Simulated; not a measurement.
**Nudged elastic band run: ClF3Ge2H4**

Input file:

```yaml
crystal:
  periodic: [false, false, false]
  atoms:
    - { symbol: Ge, position_ang: [0.251078, -0.039031, 0.246267] }
    - { symbol: Ge, position_ang: [0.423139, 0.097715, 2.681023] }
    - { symbol: H, position_ang: [-0.211386, -1.163623, 3.253283] }
    - { symbol: H, position_ang: [1.919196, 0.158866, 2.984082] }
    - { symbol: H, position_ang: [-0.290591, 1.368596, 3.121654] }
    - { symbol: F, position_ang: [1.22197, -1.2513, -0.458074] }
    - { symbol: F, position_ang: [0.682137, 1.390211, -0.577744] }
    - { symbol: F, position_ang: [-1.319651, -0.388595, -0.356094] }
    - { symbol: Cl, position_ang: [-3.468976, 0.049217, 2.024057] }
    - { symbol: H, position_ang: [-3.134117, -0.222056, 0.823645] }
basis:
  gaussian: { orbitals: def2-SVP }
hamiltonian:
  xc: hf
neb:
  order_check: false
  images: 9
  f_tol: 0.05
  max_iterations: 60
  final_atoms:
    - { symbol: Ge, position_ang: [-0.80377044, 0.37279672, -0.85438337] }
    - { symbol: Ge, position_ang: [0.06965506, -0.38186262, 3.59370447] }
    - { symbol: H, position_ang: [-0.12536989, -1.15240373, 4.90705287] }
    - { symbol: H, position_ang: [1.26872239, -0.95832124, 2.8352554] }
    - { symbol: H, position_ang: [0.30665037, 1.10142173, 3.90041592] }
    - { symbol: F, position_ang: [0.15477675, 1.05428075, 0.3552929] }
    - { symbol: F, position_ang: [-0.26272627, 0.98360199, -2.32848382] }
    - { symbol: F, position_ang: [-0.51062373, -1.28576291, -0.85428961] }
    - { symbol: Cl, position_ang: [-2.82710714, 0.79540226, -0.55071714] }
    - { symbol: H, position_ang: [-1.1974081, -0.52915296, 2.7382514] }
  initial_path:
    images:
      - { positions_ang: [[0.251078, -0.039031, 0.246267], [0.423139, 0.097715, 2.681023], [-0.211386, -1.163623, 3.253283], [1.919196, 0.158866, 2.984082], [-0.290591, 1.368596, 3.121654], [1.22197, -1.2513, -0.458074], [0.682137, 1.390211, -0.577744], [-1.319651, -0.388595, -0.356094], [-3.468976, 0.049217, 2.024057], [-3.134117, -0.222056, 0.823645]] }
      - { positions_ang: [[0.18222403, -0.04780126, 0.19285053], [0.35671122, 0.08846046, 2.68876226], [-0.42550032, -0.9905409, 3.27229062], [1.76693073, -0.06434946, 3.03059359], [-0.13224227, 1.39198967, 3.12553276], [1.26735731, -1.03579506, -0.50272663], [0.37187351, 1.37010963, -0.58164901], [-1.24974284, -0.60019844, -0.37614873], [-3.26005596, 0.04975149, 1.80456615], [-2.80475641, -0.16162611, 1.08802747]] }
      - { positions_ang: [[0.11337007, -0.05657153, 0.13943406], [0.29028345, 0.07920591, 2.69650152], [-0.63961465, -0.81745881, 3.29129824], [1.61466547, -0.28756492, 3.07710517], [0.02610646, 1.41538333, 3.12941152], [1.31274462, -0.82029013, -0.54737927], [0.06161001, 1.35000826, -0.58555401], [-1.17983468, -0.81180188, -0.39620347], [-3.05113591, 0.05028599, 1.5850753], [-2.47539582, -0.10119623, 1.35240993]] }
      - { positions_ang: [[0.0445161, -0.06534179, 0.08601759], [0.22385567, 0.06995137, 2.70424078], [-0.85372897, -0.64437671, 3.31030586], [1.4624002, -0.51078038, 3.12361676], [0.18445519, 1.438777, 3.13329028], [1.35813193, -0.60478519, -0.5920319], [-0.24865348, 1.32990689, -0.58945902], [-1.10992653, -1.02340532, -0.4162582], [-2.84221587, 0.05082048, 1.36558445], [-2.14603523, -0.04076634, 1.6167924]] }
      - { positions_ang: [[-0.02433786, -0.07411206, 0.03260112], [0.15742789, 0.06069682, 2.71198005], [-1.0678433, -0.47129461, 3.32931348], [1.31013493, -0.73399584, 3.17012835], [0.34280392, 1.46217066, 3.13716904], [1.40351923, -0.38928026, -0.63668454], [-0.55891698, 1.30980553, -0.59336402], [-1.04001837, -1.23500876, -0.43631294], [-2.63329583, 0.05135498, 1.1460936], [-1.81667465, 0.01966355, 1.88117487]] }
      - { positions_ang: [[-0.09319183, -0.08288232, -0.02081535], [0.09100012, 0.05144228, 2.71971931], [-1.28195762, -0.29821252, 3.3483211], [1.15786966, -0.9572113, 3.21663994], [0.50115265, 1.48556433, 3.1410478], [1.44890654, -0.17377532, -0.68133717], [-0.86918047, 1.28970416, -0.59726903], [-0.97011021, -1.44661221, -0.45636767], [-2.42437578, 0.05188947, 0.92660275], [-1.48731406, 0.08009344, 2.14555733]] }
      - { positions_ang: [[-0.23530755, 0.00825349, -0.18752896], [0.08673111, -0.0352187, 2.89451634], [-1.05064007, -0.46905076, 3.66006745], [1.18004021, -0.95743329, 3.14036303], [0.4622522, 1.40873581, 3.29292142], [1.19008058, 0.07183589, -0.47401116], [-0.74788963, 1.22848372, -0.94351199], [-0.87821291, -1.41444235, -0.53595206], [-2.50492205, 0.20059203, 0.63113877], [-1.42933287, -0.04175584, 2.26409615]] }
      - { positions_ang: [[-0.37742328, 0.0993893, -0.35424256], [0.08246209, -0.12187968, 3.06931337], [-0.81932253, -0.639889, 3.97181381], [1.20221075, -0.95765528, 3.06408612], [0.42335174, 1.33190729, 3.44479505], [0.93125463, 0.31744711, -0.26668515], [-0.62659879, 1.16726329, -1.28975495], [-0.78631562, -1.38227249, -0.61553645], [-2.58546833, 0.34929459, 0.33567479], [-1.37135167, -0.16360512, 2.38263496]] }
      - { positions_ang: [[-0.519539, 0.1905251, -0.52095616], [0.07819308, -0.20854066, 3.2441104], [-0.58800498, -0.81072724, 4.28356016], [1.2243813, -0.95787726, 2.98780921], [0.38445129, 1.25507877, 3.59666867], [0.67242867, 0.56305832, -0.05935913], [-0.50530795, 1.10604286, -1.63599791], [-0.69441832, -1.35010263, -0.69512083], [-2.6660146, 0.49799715, 0.04021081], [-1.31337048, -0.2854544, 2.50117378]] }
      - { positions_ang: [[-0.66165472, 0.28166091, -0.68766977], [0.07392407, -0.29520164, 3.41890743], [-0.35668744, -0.98156548, 4.59530651], [1.24655184, -0.95809925, 2.9115323], [0.34555083, 1.17825025, 3.7485423], [0.41360271, 0.80866953, 0.14796688], [-0.38401711, 1.04482243, -1.98224087], [-0.60252103, -1.31793277, -0.77470522], [-2.74656087, 0.64669971, -0.25525316], [-1.25538929, -0.40730368, 2.61971259]] }
      - { positions_ang: [[-0.80377044, 0.37279672, -0.85438337], [0.06965506, -0.38186262, 3.59370447], [-0.12536989, -1.15240373, 4.90705287], [1.26872239, -0.95832124, 2.8352554], [0.30665037, 1.10142173, 3.90041592], [0.15477675, 1.05428075, 0.3552929], [-0.26272627, 0.98360199, -2.32848382], [-0.51062373, -1.28576291, -0.85428961], [-2.82710714, 0.79540226, -0.55071714], [-1.1974081, -0.52915296, 2.7382514]] }
```

Launched with:

```bash
$ dft run input.yaml --threads 4 --pin off --max-ram 5120MiB --backend cpu --events-out ev --progress --plain --runs-dir out
```

Output, in part (warnings, iteration lines, the closing report on the highest movable image, with atoms numbered from 0):

```
NEB end point (image 0): max|allowed force component| = 5.996e-3 eV/Å (the criterion of neb.relax_end_points is 1.000e-2)
NEB end point (image 10): max|allowed force component| = 2.636e-2 eV/Å (the criterion of neb.relax_end_points is 1.000e-2)
NEB iter   1: max|band force component| = 1.647e2 eV/Å  barrier→ = 31.3318 eV  barrier← = 31.5265 eV  Δτ_max = 0.2000 Å  (382 SCF iters)
NEB iter   2: max|band force component| = 4.067e1 eV/Å  barrier→ = 6.2820 eV  barrier← = 6.4766 eV  Δτ_max = 0.2000 Å  (336 SCF iters)
NEB iter   3: max|band force component| = 2.426e1 eV/Å  barrier→ = 3.9209 eV  barrier← = 4.1155 eV  Δτ_max = 0.2000 Å  (304 SCF iters)
NEB iter   4: max|band force component| = 1.131e1 eV/Å  barrier→ = 3.2755 eV  barrier← = 3.4701 eV  Δτ_max = 0.2000 Å  (321 SCF iters)
NEB iter   5: max|band force component| = 4.215e0 eV/Å  barrier→ = 2.8517 eV  barrier← = 3.0464 eV  Δτ_max = 0.2000 Å  (302 SCF iters)
NEB iter   6: max|band force component| = 2.637e0 eV/Å  barrier→ = 2.4720 eV  barrier← = 2.6666 eV  Δτ_max = 0.2000 Å  (303 SCF iters)
NEB iter   7: max|band force component| = 2.414e0 eV/Å  barrier→ = 1.9276 eV  barrier← = 2.1222 eV  Δτ_max = 0.2000 Å  (300 SCF iters)
NEB iter   8: max|band force component| = 2.669e0 eV/Å  barrier→ = 2.2477 eV  barrier← = 2.4423 eV  Δτ_max = 0.1008 Å  (306 SCF iters)
NEB iter   9: max|band force component| = 1.136e0 eV/Å  barrier→ = 2.2153 eV  barrier← = 2.4099 eV  Δτ_max = 0.1979 Å  (304 SCF iters)
NEB iter  10: max|band force component| = 1.547e0 eV/Å  barrier→ = 2.4075 eV  barrier← = 2.6021 eV  Δτ_max = 0.1014 Å  (302 SCF iters)
NEB iter  11: max|band force component| = 9.248e-1 eV/Å  barrier→ = 2.2554 eV  barrier← = 2.4500 eV  Δτ_max = 0.1004 Å  (305 SCF iters)
NEB iter  12: max|band force component| = 1.460e0 eV/Å  barrier→ = 2.0400 eV  barrier← = 2.2346 eV  CI = image 6  Δτ_max = 0.2000 Å  (306 SCF iters)
NEB iter  13: max|band force component| = 1.303e0 eV/Å  barrier→ = 2.4145 eV  barrier← = 2.6091 eV  CI = image 6  Δτ_max = 0.1961 Å  (308 SCF iters)
NEB iter  14: max|band force component| = 9.075e-1 eV/Å  barrier→ = 3.0918 eV  barrier← = 3.2864 eV  CI = image 6  Δτ_max = 0.1012 Å  (313 SCF iters)
NEB iter  15: max|band force component| = 3.276e0 eV/Å  barrier→ = 3.2027 eV  barrier← = 3.3973 eV  CI = image 6  Δτ_max = 0.0505 Å  (310 SCF iters)
NEB iter  16: max|band force component| = 4.728e-1 eV/Å  barrier→ = 3.1831 eV  barrier← = 3.3777 eV  CI = image 6  Δτ_max = 0.1007 Å  (313 SCF iters)
NEB iter  17: max|band force component| = 1.667e-1 eV/Å  barrier→ = 3.1732 eV  barrier← = 3.3678 eV  CI = image 6  Δτ_max = 0.1656 Å  (316 SCF iters)
NEB iter  18: max|band force component| = 1.662e-1 eV/Å  barrier→ = 3.1697 eV  barrier← = 3.3643 eV  CI = image 6  Δτ_max = 0.1749 Å  (317 SCF iters)
NEB iter  19: max|band force component| = 1.563e-1 eV/Å  barrier→ = 3.1679 eV  barrier← = 3.3625 eV  CI = image 6  Δτ_max = 0.2000 Å  (311 SCF iters)
NEB iter  20: max|band force component| = 1.187e0 eV/Å  barrier→ = 3.1675 eV  barrier← = 3.3621 eV  CI = image 6  Δτ_max = 0.0994 Å  (312 SCF iters)
NEB iter  21: max|band force component| = 1.841e-1 eV/Å  barrier→ = 3.1673 eV  barrier← = 3.3620 eV  CI = image 6  Δτ_max = 0.1076 Å  (302 SCF iters)
NEB iter  22: max|band force component| = 6.687e-2 eV/Å  barrier→ = 3.1672 eV  barrier← = 3.3618 eV  CI = image 6  Δτ_max = 0.0810 Å  (305 SCF iters)
NEB iter  23: max|band force component| = 1.383e-1 eV/Å  barrier→ = 3.1672 eV  barrier← = 3.3618 eV  CI = image 6  Δτ_max = 0.0404 Å  (308 SCF iters)
NEB iter  24: max|band force component| = 9.027e-2 eV/Å  barrier→ = 3.1671 eV  barrier← = 3.3618 eV  CI = image 6  Δτ_max = 0.0404 Å  (307 SCF iters)
NEB iter  25: max|band force component| = 3.975e-2 eV/Å  barrier→ = 3.1671 eV  barrier← = 3.3617 eV  CI = image 6  Δτ_max = 0.0000 Å  (767 SCF iters)
Total energy: -133607.23527309 eV, -4909.9753340491 hartree
Atom 0 at    -0.418031     0.009028     0.153661 Å, force     0.001507     0.005643     0.002319 eV/Å
Atom 1 at     0.075347     0.014177     2.833993 Å, force    -0.001082     0.001954    -0.001701 eV/Å
Atom 2 at    -1.066241    -0.066257     3.838794 Å, force    -0.001867     0.000491     0.001363 eV/Å
Atom 3 at     0.963138    -1.217394     2.823664 Å, force     0.001667    -0.002665     0.000204 eV/Å
Atom 4 at     0.808201     1.343860     2.852117 Å, force     0.000568     0.000517    -0.000375 eV/Å
Atom 5 at     1.302312     0.111237     0.222975 Å, force    -0.005548    -0.003876    -0.002064 eV/Å
Atom 6 at    -0.750674     1.431298    -0.691357 Å, force     0.000141    -0.002194     0.001142 eV/Å
Atom 7 at    -0.583560    -1.432083    -0.708437 Å, force     0.003757     0.001434     0.000398 eV/Å
Atom 8 at    -2.881476    -0.137350     0.831718 Å, force    -0.001690    -0.000291     0.000253 eV/Å
Atom 9 at    -1.376216    -0.056516     1.584970 Å, force     0.002546    -0.001013    -0.001541 eV/Å
Dipole moment:     0.425759     0.014982     1.084501 e Å
```

The forces met the threshold. Beside the main top the profile has a ripple of under 15 meV (maxima at images 3, 6), which may be a very shallow well or noise. Neighbouring images differ by up to 2.7 eV, so the band resolves the path poorly. A vibrational analysis at the climbing image gives one clearly imaginary mode, 1522i cm⁻¹: a first-order saddle point. The orbitals stay closed-shell, which can raise the energy where a bond breaks towards radicals; this wasn't checked here.

Final band (atoms are numbered from 1 in the order of the input):

```json
{"image": "0", "path coordinate (Å)": "0.00", "energy (kcal/mol)": "0.0", "Ge1–Ge2 (Å)": "2.44", "Cl9–H10 (Å)": "1.28", "Ge1–Cl9 (Å)": "4.12"}
{"image": "1", "path coordinate (Å)": "1.54", "energy (kcal/mol)": "0.5", "Ge1–Ge2 (Å)": "2.45", "Cl9–H10 (Å)": "1.28", "Ge1–Cl9 (Å)": "3.78"}
{"image": "2", "path coordinate (Å)": "3.08", "energy (kcal/mol)": "2.0", "Ge1–Ge2 (Å)": "2.44", "Cl9–H10 (Å)": "1.27", "Ge1–Cl9 (Å)": "3.86"}
{"image": "3", "path coordinate (Å)": "4.61", "energy (kcal/mol)": "3.4", "Ge1–Ge2 (Å)": "2.44", "Cl9–H10 (Å)": "1.27", "Ge1–Cl9 (Å)": "3.85"}
{"image": "4", "path coordinate (Å)": "6.15", "energy (kcal/mol)": "3.2", "Ge1–Ge2 (Å)": "2.44", "Cl9–H10 (Å)": "1.27", "Ge1–Cl9 (Å)": "3.77"}
{"image": "5", "path coordinate (Å)": "7.69", "energy (kcal/mol)": "11.0", "Ge1–Ge2 (Å)": "2.45", "Cl9–H10 (Å)": "1.27", "Ge1–Cl9 (Å)": "3.41"}
{"image": "6", "path coordinate (Å)": "9.22", "energy (kcal/mol)": "73.0", "Ge1–Ge2 (Å)": "2.73", "Cl9–H10 (Å)": "1.69", "Ge1–Cl9 (Å)": "2.56"}
{"image": "7", "path coordinate (Å)": "10.62", "energy (kcal/mol)": "17.9", "Ge1–Ge2 (Å)": "3.51", "Cl9–H10 (Å)": "2.39", "Ge1–Cl9 (Å)": "2.13"}
{"image": "8", "path coordinate (Å)": "12.02", "energy (kcal/mol)": "-2.3", "Ge1–Ge2 (Å)": "4.30", "Cl9–H10 (Å)": "2.88", "Ge1–Cl9 (Å)": "2.09"}
{"image": "9", "path coordinate (Å)": "13.42", "energy (kcal/mol)": "-4.5", "Ge1–Ge2 (Å)": "4.80", "Cl9–H10 (Å)": "3.76", "Ge1–Cl9 (Å)": "2.09"}
{"image": "10", "path coordinate (Å)": "14.82", "energy (kcal/mol)": "-4.5", "Ge1–Ge2 (Å)": "4.60", "Cl9–H10 (Å)": "3.90", "Ge1–Cl9 (Å)": "2.09"}
```

Time of the run: 3.4 min on 4 threads of AMD EPYC 9R45 96-Core Processor (Zen 5), with other jobs on the host, peak memory 0.46 GiB.
